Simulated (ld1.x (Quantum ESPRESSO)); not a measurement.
copper: PAW pseudisation with Wu–Cohen, scalar-relativistic reference atom.

* Element: copper (Cu)
* Generator: ld1.x (Quantum ESPRESSO) 7.5
* Type: PAW
* Functional: Wu–Cohen
* Relativity: scalar-relativistic
* Frozen core: [Ne] 3s2
* Valence charge: 17
* Reference configuration: 3p6 3d10 4s0 4p0 (charge +1)
* Partial waves: 4s (bound, empty): rcut 2.20, rcutus 2.45 bohr; 4s channel at 0.45 Ry: rcut 2.20, rcutus 2.45 bohr; 3p (bound): rcut 1.05, rcutus 1.30 bohr; 4p (bound, empty): rcut 1.05, rcutus 1.30 bohr; 3d (bound): rcut 1.40, rcutus 1.50 bohr; 3d channel at 3.85 Ry: rcut 1.40, rcutus 1.50 bohr
* Local potential: all-electron potential smoothed inside 1.00 bohr (lloc = -1)
* Core correction: a·sin(br)/r model core inside 0.90 bohr
* Augmentation charge: GAUSS, radius 1.05 bohr

All-electron outer shells of the reference configuration (Wu–Cohen, scalar-relativistic, ld1.x):

```
shell  level (eV)  outermost node (bohr)  outermost maximum (bohr)
   3s     -123.06                   0.29                      0.61
   3p      -80.68                   0.26                      0.62
   3d      -13.66                      –                      0.60
   4s      -11.76                   0.89                      2.11
   4p       -6.39                   0.97                      2.81
```

Calculated quality:

| Item | Value |
| --- | --- |
| Largest excitation error | -442 meV (all-electron minus pseudo) for 3p6 3d7 4s0 4p0, out of 7 test configurations |
| Lowest eigenvalue of the overlap operator | -311.19 (p channel); it is negative, so in a basis up to 400 Ry S is not positive definite and the file is unfit for use |

The ghost test of this file was not conclusive. Its overlap operator is not positive definite in a basis up to 400 Ry (lowest eigenvalue s -0.10, p -311.19), so the file is unfit for use: the generalised eigenproblem breaks down once the basis is large enough, and its test numbers describe a broken file.

Generation and tests took about 2.7 s on one core of a shared server CPU.
